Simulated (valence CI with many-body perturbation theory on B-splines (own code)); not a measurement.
**Fm XCIV: electric-dipole lines**

Method: valence CI with perturbative core correlation (CI+MBPT): five valence electrons over a frozen Dirac-Fock core [He], a basis of 11 s, 11 p, 10 d, 8 f, 5 g, 2 h functions for each j, with the one-electron correlation potential Σ1 (screened to all orders), the two-electron term Σ2, the three-electron term Σ3, Breit, model QED; selected single and double excitations, second order for the rest, scaled by the run's own slope (own B-spline code, finite nucleus).

No measured spectrum was set against this ion. As an estimate, large intervals hold to a few tenths of a per cent, small ones and those within an open d or f shell to about a per cent. Among the levels kept, up to 7700 cm⁻¹ of a level comes from second order outside the variational space, and about a tenth of that is noise between levels of different J, which matters for small intervals.

Lines 51 to 100 of 600 in falling wavelength, among levels below 2140.8 Ry, chosen from the strongest by gf and those to the six lowest levels. Wavelengths and rates use the calculated energies. Electric multipoles are in the length gauge, E1 and E2 with the static RPA response of the core. Weak lines are less certain than strong ones. Lines between different terms over intervals too small for the method are left out, as are lines whose strength nearly cancels. The highest levels of a list are the least certain.

Levels are named by their leading jj configuration (3d3/2^4 stands for four electrons in 3d with j = 3/2), which in mixed levels can hold well under half, so a name can repeat and another be missing. Letters in brackets count levels of one name in rising energy.

| λ vac (nm) | Upper | Lower | A (s⁻¹) | S (a.u.) |
| --- | --- | --- | --- | --- |
| 4.907 | (2s 2p1/2 2p3/2^2 3p1/2) J=1/2 [c] | (2s 2p1/2 2p3/2^2 3s) J=3/2 [b] | 5.72e+10 | 6.67e-03 |
| 4.900 | (2s 2p1/2 2p3/2^2 3p1/2) J=5/2 [b] | (2s 2p1/2 2p3/2^2 3s) J=7/2 | 4.49e+10 | 1.56e-02 |
| 3.145 | (2s^2 2p1/2^2 5d3/2) J=3/2 | (2s^2 2p1/2^2 5p1/2) J=1/2 | 2.58e+12 | 1.58e-01 |
| 3.058 | (2s^2 2p1/2^2 5p3/2) J=3/2 | (2s^2 2p1/2^2 5s) J=1/2 | 2.97e+12 | 1.68e-01 |
| 2.985 | (2s 2p1/2 2p3/2^2 3p1/2) J=7/2 | (2s^2 2p3/2^2 3p1/2) J=5/2 | 2.51e+10 | 2.64e-03 |
| 2.524 | (2s 2p1/2^2 2p3/2 3d3/2) J=7/2 | (2s^2 2p1/2 2p3/2 3d3/2) J=5/2 [b] | 3.13e+10 | 1.99e-03 |
| 2.515 | (2s 2p1/2^2 2p3/2 3d5/2) J=9/2 | (2s^2 2p1/2 2p3/2 3d5/2) J=9/2 | 2.62e+10 | 2.06e-03 |
| 2.493 | (2s 2p1/2^2 2p3/2 3d5/2) J=7/2 [a] | (2s^2 2p1/2 2p3/2 3d5/2) J=7/2 [b] | 3.02e+10 | 1.85e-03 |
| 2.481 | (2s 2p1/2^2 2p3/2 3d5/2) J=9/2 | (2s^2 2p1/2 2p3/2 3d5/2) J=7/2 [a] | 2.68e+11 | 2.02e-02 |
| 2.476 | (2s 2p1/2^2 2p3/2 3d5/2) J=7/2 [a] | (2s^2 2p1/2 2p3/2 3d5/2) J=5/2 [b] | 1.80e+11 | 1.08e-02 |
| 2.457 | (2s^2 2p1/2 2p3/2 3d5/2) J=5/2 [a] | (2s^2 2p1/2 2p3/2 3p3/2) J=5/2 [b] | 1.11e+11 | 4.89e-03 |
| 2.441 | (2s^2 2p1/2 2p3/2 3d5/2) J=3/2 [b] | (2s^2 2p1/2 2p3/2 3p3/2) J=1/2 [b] | 2.77e+11 | 7.95e-03 |
| 2.428 | (2s^2 2p1/2 2p3/2 3d5/2) J=1/2 | (2s^2 2p1/2 2p3/2 3p3/2) J=1/2 [b] | 2.89e+11 | 4.09e-03 |
| 2.424 | (2s^2 2p1/2 2p3/2 3d5/2) J=3/2 [a] | (2s^2 2p1/2 2p3/2 3p3/2) J=3/2 [b] | 1.88e+11 | 5.29e-03 |
| 2.423 | (2s^2 2p1/2 2p3/2 3d5/2) J=5/2 [a] | (2s^2 2p1/2 2p3/2 3p3/2) J=3/2 [b] | 5.42e+10 | 2.28e-03 |
| 2.392 | (2s 2p1/2^2 2p3/2 3d5/2) J=5/2 [a] | (2s^2 2p1/2 2p3/2 3d5/2) J=3/2 [a] | 1.13e+11 | 4.56e-03 |
| 2.368 | (2s 2p1/2^2 2p3/2 3d5/2) J=3/2 [b] | (2s 2p1/2^2 2p3/2 3p3/2) J=1/2 [b] | 4.82e+11 | 1.26e-02 |
| 2.365 | (2s 2p1/2^2 2p3/2 3d5/2) J=5/2 [a] | (2s 2p1/2^2 2p3/2 3p3/2) J=5/2 [a] | 2.31e+11 | 9.04e-03 |
| 2.354 | (2s 2p1/2^2 2p3/2 3d5/2) J=5/2 [b] | (2s 2p1/2^2 2p3/2 3p3/2) J=3/2 [b] | 5.71e+11 | 2.21e-02 |
| 2.352 | (2s^2 2p1/2 2p3/2 3d5/2) J=5/2 [b] | (2s^2 2p1/2 2p3/2 3p3/2) J=5/2 [b] | 1.53e+11 | 5.90e-03 |
| 2.343 | (2s 2p1/2^2 2p3/2 3d5/2) J=7/2 [a] | (2s 2p1/2^2 2p3/2 3p3/2) J=5/2 [a] | 3.43e+11 | 1.74e-02 |
| 2.340 | (2s 2p1/2^2 2p3/2 3d5/2) J=3/2 [a] | (2s 2p1/2^2 2p3/2 3p3/2) J=1/2 [a] | 2.39e+11 | 6.06e-03 |
| 2.340 | (2s 2p1/2 2p3/2^3) J=5/2 | (2s^2 2p3/2^3) J=3/2 | 4.80e+10 | 1.82e-03 |
| 2.337 | (2s^2 2p1/2 2p3/2 3d5/2) J=7/2 [b] | (2s^2 2p1/2 2p3/2 3p3/2) J=5/2 [b] | 5.40e+11 | 2.72e-02 |
| 2.330 | (2s 2p1/2^2 2p3/2 3d5/2) J=3/2 [b] | (2s 2p1/2^2 2p3/2 3p3/2) J=3/2 [b] | 1.65e+11 | 4.11e-03 |
| 2.322 | (2s^2 2p1/2^2 3d5/2) J=5/2 | (2s^2 2p1/2^2 3p3/2) J=3/2 | 6.94e+11 | 2.57e-02 |
| 2.322 | (2s 2p1/2^2 2p3/2 3d5/2) J=7/2 [b] | (2s 2p1/2^2 2p3/2 3p3/2) J=5/2 [b] | 7.02e+11 | 3.47e-02 |
| 2.321 | (2s^2 2p1/2 2p3/2 3d5/2) J=5/2 [b] | (2s^2 2p1/2 2p3/2 3p3/2) J=3/2 [b] | 4.44e+11 | 1.64e-02 |
| 2.311 | (2s 2p1/2^2 2p3/2 3d5/2) J=9/2 | (2s 2p1/2^2 2p3/2 3p3/2) J=7/2 | 4.16e+11 | 2.54e-02 |
| 2.297 | (2s^2 2p1/2 2p3/2 3d5/2) J=9/2 | (2s^2 2p1/2 2p3/2 3p3/2) J=7/2 | 7.11e+11 | 4.25e-02 |
| 2.278 | (2s^2 2p1/2 2p3/2 3d5/2) J=7/2 [a] | (2s^2 2p1/2 2p3/2 3p3/2) J=5/2 [a] | 7.53e+11 | 3.51e-02 |
| 2.257 | (2s 2p1/2^2 2p3/2 3d5/2) J=5/2 [a] | (2s 2p1/2^2 2p3/2 3p3/2) J=3/2 [a] | 3.31e+11 | 1.13e-02 |
| 2.242 | (2s^2 2p1/2 2p3/2 3d5/2) J=5/2 [a] | (2s^2 2p1/2 2p3/2 3p3/2) J=3/2 [a] | 5.03e+11 | 1.68e-02 |
| 2.236 | (2s 2p1/2^2 2p3/2^2) J=5/2 | (2s^2 2p1/2 2p3/2^2) J=5/2 | 4.40e+10 | 1.46e-03 |
| 2.234 | (2s 2p1/2^2 2p3/2 3d5/2) J=5/2 [b] | (2s 2p1/2^2 2p3/2 3p3/2) J=5/2 [b] | 1.24e+11 | 4.10e-03 |
| 2.226 | (2s^2 2p1/2 2p3/2 3d5/2) J=3/2 [a] | (2s^2 2p1/2 2p3/2 3p3/2) J=1/2 [a] | 4.85e+11 | 1.06e-02 |
| 2.226 | (2s 2p1/2^2 2p3/2 3d5/2) J=1/2 | (2s 2p1/2^2 2p3/2 3p3/2) J=1/2 [a] | 5.79e+11 | 6.30e-03 |
| 2.180 | (2s 2p1/2^2 2p3/2 3d5/2) J=3/2 [a] | (2s 2p1/2^2 2p3/2 3p3/2) J=3/2 [a] | 4.44e+11 | 9.07e-03 |
| 2.170 | (2s 2p1/2 2p3/2^2 3p1/2) J=5/2 [c] | (2s^2 2p3/2^2 3p1/2) J=5/2 | 4.94e+10 | 1.50e-03 |
| 2.166 | (2s 2p1/2^2 2p3/2^2) J=5/2 | (2s^2 2p1/2 2p3/2^2) J=3/2 | 5.75e+10 | 1.73e-03 |
| 2.151 | (2s^2 2p1/2 2p3/2 3d5/2) J=7/2 [b] | (2s^2 2p1/2 2p3/2 3p3/2) J=7/2 | 1.84e+11 | 7.22e-03 |
| 2.147 | (2s 2p1/2^2 2p3/2 3d5/2) J=7/2 [a] | (2s 2p1/2^2 2p3/2 3p3/2) J=7/2 | 1.70e+11 | 6.67e-03 |
| 2.122 | (2s^2 2p1/2 2p3/2 3d5/2) J=5/2 [b] | (2s^2 2p1/2 2p3/2 3p3/2) J=5/2 [a] | 5.90e+10 | 1.67e-03 |
| 2.081 | (2s 2p1/2^2 2p3/2 3d5/2) J=1/2 | (2s 2p1/2^2 2p3/2 3p3/2) J=3/2 [a] | 1.75e+11 | 1.55e-03 |
| 2.080 | (2s^2 2p1/2 2p3/2 3d5/2) J=3/2 [b] | (2s^2 2p1/2 2p3/2 3p3/2) J=3/2 [a] | 4.08e+11 | 7.25e-03 |
| 2.056 | (2s^2 2p1/2 2p3/2 3d5/2) J=1/2 | (2s^2 2p1/2 2p3/2 3p3/2) J=1/2 [a] | 2.23e+11 | 1.92e-03 |
| 2.044 | (2s 2p1/2^2 2p3/2 3p3/2) J=1/2 [b] | (2s^2 2p1/2 2p3/2 3p3/2) J=1/2 [b] | 1.84e+11 | 1.55e-03 |
| 1.968 | (2s 2p1/2^2 2p3/2^2) J=1/2 | (2s^2 2p1/2 2p3/2^2) J=1/2 | 1.41e+11 | 1.06e-03 |
| 1.956 | (2s 2p1/2^2 2p3/2 3d5/2) J=5/2 [b] | (2s^2 2p1/2 2p3/2 3d5/2) J=7/2 [b] | 8.72e+10 | 1.93e-03 |
| 1.944 | (2s 2p1/2^2 2p3/2 3p3/2) J=3/2 [b] | (2s^2 2p1/2 2p3/2 3p3/2) J=5/2 [b] | 1.18e+11 | 1.70e-03 |

The run behind this took 2.2 min (wall time) on one thread of Arm Neoverse V1. The host was shared, so the time is rough.
